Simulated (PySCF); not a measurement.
## How methods differ on the ionisation energy of Lr³⁺

Lr³⁺ [Rn] 5f14 → Lr⁴⁺ [Rn] 5f13 [5f5/2^6 5f7/2^7, M_J = 7/2], as a difference of total energies. All numbers are calculated (PySCF 2.14, the two-component X2C-1e Hamiltonian, in dyall-v2z (26s23p17d12f, 264 functions)). Correlated levels: [Kr] 4d10 4f14 frozen; the 180 highest virtual spinors dropped. "Screened" scales the spin-orbit matrix elements by Boettger's factors to mimic the two-electron term; Breit and QED terms are absent.

| method | ionisation energy (eV) |
| --- | --- |
| GHF (spin-free) | 42.962 |
| GMP2 (spin-free) | 45.113 |
| GHF (screened spin-orbit) | 41.381 |
| GMP2 (screened spin-orbit) | 43.521 |

Problem. How much does correlation contribute at GMP2 (screened spin-orbit)?

Solution. 43.521 − (41.381) = 2.140 eV, measured against GHF (screened spin-orbit).

The spin-free rows lack the spin-orbit shift.

For comparison: 43.6 ± 0.4 eV (semi-empirical (NIST evaluation); NIST Atomic Spectra Database, ionization energies).
